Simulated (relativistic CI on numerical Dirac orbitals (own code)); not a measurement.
# Electric-dipole lines of No83+

Method of calculation: Dirac-Coulomb-Breit CI, separate exchange-only KLI orbitals for each configuration, model QED, unscaled Slater integrals (own radial code, finite nucleus).

Configuration list (outside the closed core [Ne]): 3s2 3p6 3d, 3s2 3p5 3d2, 3s 3p6 3d2, 3s2 3p6 4s, 3s2 3p6 4p, 3s2 3p6 4d, 3s2 3p5 3d 4s, 3s2 3p6 4f, 3s2 3p5 3d 4p, 3p6 3d3, 3p5 3d4, 3p5 3d3 4s. Double excitations out of closed p, d and f shells are left out; levels of such configurations are missing from the list, as are those of other unlisted configurations, and high levels can miss mixing partners. These lack a partner that the ground configuration has and come out too high: 3s2 3p5 3d 4p.

```csv
λ vac (nm),Lower,Upper,A (s⁻¹),gf,Branching (%)
0.21896,3s2 3p6 3d 2D_3/2 [1],3s2 3p6 4f 2F°_5/2 [119],8.42e+14,3.63e+00,93.7
0.23071,3s2 3p6 3d 2D_5/2 [2],3s2 3p6 4f 2F°_7/2 [122],8.53e+14,5.45e+00,100.0
0.25768,3s2 3p6 3d 2D_5/2 [2],3s2 3p5 3d 4s 2P°_3/2 [87],1.48e+14,5.91e-01,99.6
0.25907,3s2 3p6 3d 2D_5/2 [2],3s2 3p5 3d 4s 2D°_5/2 [86],1.27e+14,7.67e-01,99.6
0.25962,3s2 3p6 3d 2D_3/2 [1],3s2 3p5 3d 4s 2D°_3/2 [72],1.58e+14,6.37e-01,99.7
0.25976,3s2 3p6 3d 2D_3/2 [1],3s2 3p5 3d 4s 2F°_5/2 [71],9.33e+13,5.66e-01,99.5
0.26012,3s2 3p6 3d 2D_3/2 [1],3s2 3p5 3d 4s 2F°_5/2 [70],7.81e+13,4.75e-01,99.5
0.26041,3s2 3p6 3d 2D_5/2 [2],3s2 3p5 3d 4s 2F°_7/2 [82],1.32e+14,1.08e+00,99.6
0.56581,3s2 3p6 3d 2D_3/2 [1],3s2 3p5 3d2 2D°_3/2 [34],9.19e+13,1.76e+00,99.9
0.56690,3s2 3p6 3d 2D_3/2 [1],3s2 3p5 3d2 2P°_1/2 [33],4.61e+13,4.44e-01,99.9
0.56690,3s2 3p6 3d 2D_5/2 [2],3s2 3p5 3d2 2P°_3/2 [44],6.07e+13,1.17e+00,99.9
0.56944,3s2 3p6 3d 2D_5/2 [2],3s2 3p5 3d2 2F°_7/2 [43],5.59e+13,2.17e+00,99.9
0.57103,3s2 3p6 3d 2D_5/2 [2],3s2 3p5 3d2 2D°_5/2 [42],5.89e+13,1.73e+00,99.9
0.58519,3s2 3p6 3d 2D_3/2 [1],3s2 3p5 3d2 4G°_5/2 [32],1.40e+13,4.33e-01,99.6
0.58630,3s2 3p5 3d2 2H°_11/2 [12],3s 3p6 3d2 2G_9/2 [54],6.02e+13,3.10e+00,60.7
0.58747,3s2 3p5 3d2 4F°_5/2 [5],3s 3p6 3d2 4F_5/2 [41],2.63e+13,8.17e-01,26.4
0.58777,3s2 3p5 3d2 2G°_7/2 [6],3s 3p6 3d2 4F_5/2 [41],6.62e+13,2.06e+00,66.5
0.58817,3s2 3p5 3d2 4G°_11/2 [23],3s 3p6 3d2 4F_9/2 [59],5.96e+13,3.09e+00,60.6
0.58846,3s2 3p5 3d2 2F°_7/2 [26],3s 3p6 3d2 2D_5/2 [60],5.77e+13,1.80e+00,58.8
0.58878,3s2 3p5 3d2 4G°_9/2 [9],3s 3p6 3d2 4F_7/2 [50],5.91e+13,2.46e+00,59.8
0.58879,3s2 3p5 3d2 4D°_3/2 [3],3s 3p6 3d2 4F_3/2 [40],3.72e+13,7.73e-01,37.7
0.58920,3s2 3p5 3d2 4F°_7/2 [10],3s 3p6 3d2 4F_5/2 [51],3.94e+13,1.23e+00,40.1
0.58962,3s2 3p5 3d2 2P°_3/2 [7],3s 3p6 3d2 4P_1/2 [45],9.24e+13,9.63e-01,93.2
0.59174,3s2 3p5 3d2 4F°_5/2 [5],3s 3p6 3d2 4F_3/2 [40],3.43e+13,7.21e-01,34.8
0.59405,3s2 3p5 3d2 2G°_9/2 [18],3s 3p6 3d2 2G_9/2 [54],2.79e+13,1.47e+00,28.1
1.5270,3s2 3p6 3d 2D_5/2 [2],3s2 3p5 3d2 2P°_3/2 [31],5.04e+12,7.04e-01,100.0
1.5317,3s2 3p6 3d 2D_5/2 [2],3s2 3p5 3d2 2D°_5/2 [30],6.42e+12,1.36e+00,99.6
1.5365,3s2 3p6 3d 2D_3/2 [1],3s2 3p5 3d2 2F°_5/2 [21],5.44e+12,1.16e+00,99.6
1.5509,3s2 3p6 3d 2D_3/2 [1],3s2 3p5 3d2 2D°_3/2 [20],4.85e+12,7.00e-01,99.9
1.5918,3s2 3p6 3d 2D_5/2 [2],3s2 3p5 3d2 2F°_7/2 [28],1.80e+12,5.46e-01,100.0
```

Terms are leading LS components. Brackets give the number of a level in order of energy, since labels repeat. The list gives strong lines, with weight on those to low levels, without lines whose two gauges differ by over a factor of 2.5, among the lowest 200 of 570 levels, so that lines to higher ones, which can be the strongest, are missing. Levels whose partners in the same complex of configurations lie outside the list can be far off, and so can their lines. Rates are taken at the computed energies, electric ones in the length gauge.

At this charge energies of transitions that change n are usually good to better than 1 %, and those within a shell (Δn = 0) to a few per cent.

LS names give the leading component of a level, which can be under half, so a name can repeat, a term be missing and a line seem to break the LS rules.

The calculation behind this needed 0.5 s of wall time on one thread of Arm Neoverse V2. The host was shared with other jobs.
